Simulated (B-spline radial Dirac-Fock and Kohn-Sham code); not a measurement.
**EELS cross sections of the Lv N3 (4p3/2) edge**

System: neutral livermorium, configuration 1s2 2s2 2p6 3s2 3p6 3d10 4s2 4p6 4d10 4f14 5s2 5p6 5d10 5f14 6s2 6p6 6d10 7s2 7p4 (predicted ground configuration). These are calculated numbers from an atomic code on a B-spline grid; the model is the first Born approximation with generalised oscillator strengths from a Dirac-Hartree-Slater potential (longitudinal and transverse terms; continuum final states only, so no white lines or fine structure). The edge is taken at 2296.0 eV (orbital energy of the model).

Input of the calculation (task.json; shells as n, l, electrons):

```json
{"items": [{
  "Z": 116,
  "q": 0,
  "cfg": [[1, 0, 2], [2, 0, 2], [2, 1, 6], [3, 0, 2], [3, 1, 6], [3, 2, 10], [4, 0, 2], [4, 1, 6], [4, 2, 10], [4, 3, 14], [5, 0, 2], [5, 1, 6], [5, 2, 10], [5, 3, 14], [6, 0, 2], [6, 1, 6], [6, 2, 10], [7, 0, 2], [7, 1, 4]],
  "A": 293,
  "rrms": 6.1226,
  "do": "eels",
  "beams": [[60, 5], [60, 20], [60, 100], [80, 5], [80, 10], [80, 50], [100, 100], [120, 10], [120, 100], [200, 10], [200, 20], [300, 10], [300, 20], [300, 50]]
}]}
```

Command: `python xray2_run.py task.json out`

Partial cross sections σ(β, Δ) in barn, integrated over a window Δ above the edge and up to the collection semi-angle β, for parallel illumination:

```tsv
E₀ (kV)	β (mrad)	Δ = 25 eV	Δ = 50 eV	Δ = 100 eV	Δ = 200 eV	Δ = 300 eV
60	5	0.570	1.14	2.23	4.14	5.75
60	20	6.73	13.6	26.7	49.9	69.9
60	100	33.2	71.0	156	298	421
80	5	0.766	1.53	2.99	5.55	7.71
80	10	2.72	5.47	10.7	19.9	27.8
80	50	19.9	41.0	83.5	158	224
100	100	27.8	60.6	139	266	377
120	10	3.74	7.50	14.7	27.5	38.4
120	100	?	?	?	?	?
200	10	5.20	10.5	20.5	38.6	54.4
200	20	10.1	20.5	40.8	77.4	110
300	10	6.43	12.9	25.5	48.3	68.3
300	20	10.8	22.1	44.2	84.1	120
300	50	16.7	35.8	79.4	152	216
```

Task: Give the row for 120 kV and 100 mrad.

Result: 25.9 b for 25 eV, 56.8 b for 50 eV, 132 b for 100 eV, 253 b for 200 eV, 360 b for 300 eV.
